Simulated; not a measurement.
The nuclear charge of neutral radium is varied continuously with 88 electrons held in [Rn] 7s2. Method: scalar-relativistic Kohn-Sham, r2SCAN, spin-polarised, spherical densities, finite nucleus; meta-GGA in the generalised Kohn-Sham scheme; Fermi nuclear charge, rms radius 5.7211 fm; computed with a radial shooting solver on a logarithmic mesh with Libxc functionals. By the Hellmann-Feynman theorem dE/dZ = E(electron-nucleus)/Z, the electronic potential at the nucleus (averaged over a nucleus of fixed radius). The scalar-relativistic energy here is not variational (the density holds large components alone), so the two differ by a part that grows with Z.

Z,E (hartree),E(electron-nucleus)/Z (hartree),HOMO,e(HOMO) (eV),<r> HOMO (bohr)
87.8,-24821.9170,-710.587,7s,-2.333,5.076
87.9,-24893.8581,-711.904,7s,-2.819,4.939
88,-24965.9348,-713.222,7s,-3.325,4.815
88.1,-25038.1471,-714.542,7s,-3.849,4.702
88.2,-25110.4952,-715.862,7s,-4.391,4.599
88.3,-25182.9792,-717.183,7s,-4.949,4.503
88.4,-25255.5993,-718.506,7s,-5.523,4.414
88.5,-25328.3555,-719.829,7s,-6.112,4.331
88.6,-25401.2479,-721.154,7s,-6.717,4.253
88.7,-25474.2768,-722.480,7s,-7.335,4.180
88.8,-25547.4423,-723.808,7s,-7.967,4.111
88.9,-25620.7444,-725.136,7s,-8.613,4.046
89,-25694.1834,-726.466,7s,-9.273,3.985

The central difference of E at Z = 88 is -721.445 hartree, to compare with the third column; the second derivative is -13.6 hartree.

Timing: 13 timed runs behind this needed 0.28 to 0.29 s of wall time each (median 0.29 s), on one thread (processor not recorded).
